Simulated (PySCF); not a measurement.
Trial structure: [B4]+, start arrangement: tetrahedron.

```xyz
4

B      0.0000     0.0000     1.0410
B      0.9893     0.0000    -0.3470
B     -0.4947     0.8568    -0.3470
B     -0.4947    -0.8568    -0.3470
```
Charge +1, spin multiplicity 2.

Level of theory: PBE0-D3(BJ)/def2-SVP, unrestricted, density fitting in PySCF.

After 8 energy evaluations the energy has fallen by 9.87 kcal/mol and the network of the start is kept, and the end is three-dimensional, 6 bonds (4 B with 3 neighbours). The end point (Cs): minimum.

Final geometry:
```xyz
4

B     -0.0083     0.0172     0.9978
B      1.0613     0.1030    -0.3434
B     -0.4317     0.7495    -0.3151
B     -0.6165    -0.8670    -0.3433
```

Another start of this set ends 29.5 kcal/mol lower at this level (planar, 4 bonds (4 B with 2 neighbours); D2h). <S²> is 1.36 against 0.75 for a pure state, so the energy is that of a mixture of spin states. The multiplicity was held at 2; other spin states were not compared, and one may lie lower. Bonds are judged by distance (1.2 times the sum of covalent radii, 1.32 for bridging hydrogen, 1.5 where pieces are held stiffly; atoms across a flat four-ring of two O, N, S or halogen bridges, and doubly bridged s-block atoms, are not joined).
